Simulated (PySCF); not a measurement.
trans-W(AsH3)2(CO)4, C₄H₆As₂O₄W (singlet state).
Geometry (PBE0-D3(BJ)/def2-SVP, Å), atoms numbered from 1 in this order:
```
atom  x, y, z in Å
W1    -0.0064   -0.0022    0.0053
As2   -0.0168   -0.0107    2.5512
H3    -1.3097   -0.1875    3.3228
H4     0.4866    1.1940    3.3217
H5     0.7846   -1.0509    3.3090
As6    0.0202    0.0040   -2.5408
H7    -0.2794   -1.2635   -3.3167
H8     1.2822    0.3776   -3.2930
H9    -0.9200    0.9094   -3.3120
C10    2.0437    0.0005    0.0212
O11    3.1930    0.0076    0.0145
C12   -2.0570    0.0097   -0.0237
O13   -3.2059    0.0221   -0.0342
C14   -0.0043    2.0472    0.0090
O15   -0.0026    3.1966    0.0206
C16   -0.0144   -2.0527    0.0065
O17   -0.0225   -3.2018   -0.0009
```

Computed at PBE0/pcSseg-1 (def2-TZVP on W) (PySCF, non-relativistic but for the core potentials past Kr), with Q(75As) = 0.314 b, Q(17O) = −0.0256 b: As2, 75As (I = 3/2): χzz = -137.6 MHz, η = 0.002; O11, 17O (I = 5/2): χzz = 1.123 MHz, η = 0.823; O13, 17O (I = 5/2): χzz = 1.144 MHz, η = 0.770; O15, 17O (I = 5/2): χzz = 1.116 MHz, η = 0.861; O17, 17O (I = 5/2): χzz = 1.143 MHz, η = 0.739.

**Question.** Where would the pure quadrupole (NQR) lines of 75As at As2 fall for the rigid, isolated species?

**Answer.** From ν = (|χ|/2)√(1 + η²/3): ν = 68.82 MHz (arsenic bonded to W and 3 H).

**Question.** Where would the pure quadrupole (NQR) lines of 17O at O11 fall for the rigid, isolated species?

**Answer.** From the eigenvalues of H = χ/[4I(2I − 1)] × [3Iz² − I(I + 1) + η(Ix² − Iy²)], steps between neighbouring levels, labelled as for η = 0: ±1/2↔±3/2 0.263 MHz, ±3/2↔±5/2 0.306 MHz (oxygen bonded to C).

**Question.** Find the zero-field quadrupole resonance frequencies of 17O at O13.

**Answer.** From the eigenvalues of H = χ/[4I(2I − 1)] × [3Iz² − I(I + 1) + η(Ix² − Iy²)], steps between neighbouring levels, labelled as for η = 0: ±1/2↔±3/2 0.259 MHz, ±3/2↔±5/2 0.314 MHz (oxygen bonded to C).

**Question.** Where would the pure quadrupole (NQR) lines of 17O at O15 fall for the rigid, isolated species?

**Answer.** From the eigenvalues of H = χ/[4I(2I − 1)] × [3Iz² − I(I + 1) + η(Ix² − Iy²)], steps between neighbouring levels, labelled as for η = 0: ±1/2↔±3/2 0.269 MHz, ±3/2↔±5/2 0.302 MHz (oxygen bonded to C).

**Question.** Find the zero-field quadrupole resonance frequencies of 17O at O17.

**Answer.** From the eigenvalues of H = χ/[4I(2I − 1)] × [3Iz² − I(I + 1) + η(Ix² − Iy²)], steps between neighbouring levels, labelled as for η = 0: ±1/2↔±3/2 0.253 MHz, ±3/2↔±5/2 0.316 MHz (oxygen bonded to C).

In a crystal, neighbours and librations shift these lines. Atoms past krypton carry effective core potentials; spin–orbit coupling is left out. The calculation is non-relativistic apart from the core potentials, for arsenic too. A larger basis could move these couplings by a tenth or more.

Cost: the PBE0/pcSseg-1 W:def2-TZVP NMR shielding run behind this (17 atoms in its input) took 63 s on 2 threads of Intel Xeon 6975P-C, with a peak memory of 2.4 GiB. The host was shared with other jobs, which can slow a run.
